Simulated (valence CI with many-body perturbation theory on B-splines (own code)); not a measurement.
# Fl LXXVI: one-electron terms

Level of theory: configuration interaction combined with many-body perturbation theory (CI+MBPT): three valence electrons over a frozen Dirac-Fock core [Kr], a basis of 7 s, 7 p, 8 d, 6 f, 4 g, 1 h functions for each j, with the one-electron correlation potential Σ1, the two-electron term Σ2, the three-electron term Σ3, Breit, model QED; selected CI, second order for the rest, scaled by the run's own slope (own B-spline code, finite nucleus).

The last digits are not significant, and no measured levels were compared; by estimate large intervals hold to a few tenths of a per cent, small ones and those within an open d or f shell to about a per cent. Excitations out of the core, of the other parity, are not computed and may begin above about 258 eV (a cautious bound); beyond it only levels of the ground parity were kept, without lifetimes. The start configuration was taken from a lighter ion of the sequence.

These are the spectroscopic orbitals of the CI (the correlating ones are not listed), shaped by the core and the other valence electrons. h is the expectation value of the core's Dirac-Fock operator, without the valence repulsion; Σ1 is computed up to l = 3 at one energy for each symmetry, that of its lowest orbital but kept below the first core excitation, so for empty shells it is not the orbital's own correlation shift; Breit and QED include the response of the core.

| Orbital | h (hartree) | Σ1 (cm⁻¹) | Breit (cm⁻¹) | QED (cm⁻¹) | ⟨r⟩ (bohr) |
| --- | --- | --- | --- | --- | --- |
| 5s1/2 | -166.74 | -14885 | 42304 | 28308 | 0.3562 |
| 6s1/2 | -109.36 | -5986 | 21904 | 15135 | 0.5427 |
| 7s1/2 | -77.278 | -3154 | 12642 | 8997 | 0.7689 |
| 5p1/2 | -162.6 | -16350 | 64225 | 6868 | 0.3533 |
| 6p1/2 | -107.11 | -6771 | 34111 | 3721 | 0.5421 |
| 7p1/2 | -75.914 | -3604 | 19482 | 2228 | 0.7706 |
| 5p3/2 | -145.28 | -10954 | 26199 | 7028 | 0.3980 |
| 6p3/2 | -97.724 | -4936 | 14507 | 3943 | 0.5958 |
| 7p3/2 | -70.258 | -2741 | 10523 | 2413 | 0.8340 |
| 4d3/2 | -227.85 | -27704 | 56319 | -2512 | 0.2228 |
| 5d3/2 | -139.22 | -13914 | 25628 | -784 | 0.3882 |
| 6d3/2 | -94.385 | -6563 | 14187 | -380 | 0.5916 |
| 4d5/2 | -221.19 | -24985 | 36027 | 277 | 0.2312 |
| 5d5/2 | -136.08 | -13368 | 16819 | 440 | 0.3982 |
| 6d5/2 | -92.636 | -6215 | 9458 | 289 | 0.6036 |
| 4f5/2 | -207.6 | -51155 | 24028 | -3814 | 0.2051 |
| 5f5/2 | -130.04 | -13850 | 10692 | -1528 | 0.3774 |
| 4f7/2 | -205.43 | -40107 | 11025 | -2280 | 0.2088 |
| 5f7/2 | -128.98 | -12519 | 4950 | -818 | 0.3815 |
| 5g7/2 | -124.44 |  | 1087 | -816 | 0.3444 |
| 5g9/2 | -123.99 |  | -680 | -475 | 0.3467 |

Among the shells of the start configuration 4d3, Σ1 is largest in size for 4d3/2, where it is 0.055 % of h.

Lowest root of each symmetry, sizes in configuration state functions:

| J | Parity | Roots | Reference | Variational | Second order | Change by selected CI (cm⁻¹) | Change by second order (cm⁻¹) |
| --- | --- | --- | --- | --- | --- | --- | --- |
| 1/2 | even | 2 | 59 | 2173 | 2437 | -3407 | -1 |
| 3/2 | even | 5 | 105 | 4020 | 4264 | -3822 | -1 |
| 5/2 | even | 5 | 127 | 4764 | 5585 | -2715 | -1 |
| 7/2 | even | 3 | 123 | 4494 | 6088 | -3216 | -1 |
| 9/2 | even | 3 | 107 | 3850 | 5524 | -3097 | -1 |
| 11/2 | even | 1 | 75 | 2587 | 4696 | -2948 | -1 |
| 1/2 | odd | 2 | 71 | 2680 | 1933 | -3039 | -1 |
| 3/2 | odd | 1 | 126 | 3901 | 6247 | -4475 | -2 |
| 5/2 | odd | 1 | 150 | 4285 | 8521 | -4800 | -3 |
| 7/2 | odd | 2 | 150 | 5419 | 5185 | -2408 | -2 |
| 9/2 | odd | 2 | 128 | 4954 | 4409 | -2480 | -1 |

The calculation behind this took 27 s of wall time on one thread of Intel Xeon at 2.3 GHz. The host was shared, so the time is rough.
